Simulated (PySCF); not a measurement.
Isomers of C3H6N2O2Si, mass 130.020 u with the commonest isotopes. The calculation used wB97X-D/def2-SVPD in PySCF (dipole) on a GFN2-xTB geometry, gas phase. One conformer each, none proved a minimum here; rigid rotors.

Problem. Order these by radius of gyration √(Σ m r²/M), smallest first.
A. `[N:1]#[C:2][Si@@H:3]([NH2:4])[CH2:5][C:6](=[O:7])[OH:8]` with C2–Si3–N4–H 164° and -53°, C2–Si3–C5–C6 52°, Si3–C5–C6–O7 82°, C5–C6–O8–H 176°
B. `[CH3:1][SiH2:2][O:3][c:4]1[n:5][cH:6][o:7][n:8]1` with C1–Si2–O3–C4 178°, Si2–O3–C4–N5 1°
C. `[CH3:1][SiH2:2][O:3][c:4]1[n:5][cH:6][n:7][o:8]1` with C1–Si2–O3–C4 -62°, Si2–O3–C4–N5 -1°
D. `[CH:1]#[C:2][Si@@:3]([NH2:4])([OH:5])[NH:6][CH:7]=[O:8]` with C2–Si3–N4–H 42° and 178°, C2–Si3–O5–H 93°, C2–Si3–N6–C7 -101°, Si3–N6–C7–O8 -3°

Solution. D (2.006 Å), C (2.063 Å), A (2.103 Å), B (2.184 Å).

Problem. Order these by rotational constant C, smallest first.
A. `[CH3:1][SiH2:2][O:3][c:4]1[n:5][cH:6][o:7][n:8]1` with C1–Si2–O3–C4 178°, Si2–O3–C4–N5 1°
B. `[CH:1]#[C:2][Si@@:3]([NH2:4])([OH:5])[NH:6][CH:7]=[O:8]` with C2–Si3–N4–H 42° and 178°, C2–Si3–O5–H 93°, C2–Si3–N6–C7 -101°, Si3–N6–C7–O8 -3°
C. `[CH3:1][SiH2:2][O:3][c:4]1[n:5][cH:6][n:7][o:8]1` with C1–Si2–O3–C4 -62°, Si2–O3–C4–N5 -1°

Solution. A (820.7 MHz), C (953.6 MHz), B (1133 MHz).

Problem. Order these by out-of-plane moment Σ m c² = (Ia + Ib − Ic)/2, smallest first.
A. `[CH3:1][SiH2:2][O:3][c:4]1[n:5][cH:6][o:7][n:8]1` with C1–Si2–O3–C4 178°, Si2–O3–C4–N5 1°
B. `[CH:1]#[C:2][Si@@:3]([NH2:4])([OH:5])[NH:6][CH:7]=[O:8]` with C2–Si3–N4–H 42° and 178°, C2–Si3–O5–H 93°, C2–Si3–N6–C7 -101°, Si3–N6–C7–O8 -3°
C. `[NH2:1][SiH2:2][O:3][c:4]1[cH:5][n:6][cH:7][o:8]1` with H–N1–Si2–O3 -32° and -175°, N1–Si2–O3–C4 -176°, Si2–O3–C4–C5 -178°
D. `[N:1]#[C:2][Si@@H:3]([NH2:4])[CH2:5][C:6](=[O:7])[OH:8]` with C2–Si3–N4–H 164° and -53°, C2–Si3–C5–C6 52°, Si3–C5–C6–O7 82°, C5–C6–O8–H 176°
E. `[CH3:1][SiH2:2][O:3][c:4]1[n:5][cH:6][n:7][o:8]1` with C1–Si2–O3–C4 -62°, Si2–O3–C4–N5 -1°
F. `[CH3:1][C:2](=[O:3])[O:4][Si@@H:5]([NH2:6])[C:7]#[N:8]` with C1–C2–O4–Si5 -179°, C2–O4–Si5–N6 -29°, O4–Si5–N6–H 177° and 29°
G. `[SiH3:1][O:2][CH2:3][c:4]1[n:5][cH:6][o:7][n:8]1` with Si1–O2–C3–C4 47°, O2–C3–C4–N5 -57°

Solution. C (3.19 u·Å²), A (4.48 u·Å²), G (17.98 u·Å²), E (23.67 u·Å²), D (45.79 u·Å²), F (55.14 u·Å²), B (77.11 u·Å²).

| SMILES | point group | Ia (u·Å²) | Ib (u·Å²) | Ic (u·Å²) | κ | μa (D) | μb (D) | μc (D) |
| --- | --- | --- | --- | --- | --- | --- | --- | --- |
| C[SiH2]Oc1ncno1 | C1 | 110.43 | 466.86 | 529.96 | -0.93 | 3.00 | 1.48 | 0.32 |
| C[SiH2]Oc1ncon1 | – | 77.58 | 547.21 | 615.82 | -0.96 | 0.97 | 2.18 | 0.03 |
| N#C[Si@@H](N)CC(=O)O | C1 | 220.70 | 400.27 | 529.38 | -0.54 | 1.35 | 3.96 | 1.17 |
| C#C[Si@@](N)(O)NC=O | C1 | 217.17 | 383.27 | 446.22 | -0.69 | 1.61 | 0.88 | 3.16 |
| CC(=O)O[Si@@H](N)C#N | C1 | 192.40 | 441.72 | 523.84 | -0.78 | 1.94 | 1.79 | 2.10 |
| N[SiH2]Oc1cnco1 | – | 76.66 | 537.80 | 608.07 | -0.96 | 3.23 | 0.98 | 0.74 |
| [SiH3]OCc1ncon1 | C1 | 120.82 | 445.97 | 530.84 | -0.89 | 0.92 | 1.51 | 1.07 |

Time and hardware: 7 timed runs behind this (TDDFT wB97X-D/def2-SVPD; inputs of 14 atoms) took 42 s to 2.2 min of wall time each (median 89 s), on one thread of various Arm Neoverse and Intel Xeon processors. The hosts were shared, so the times are rough.
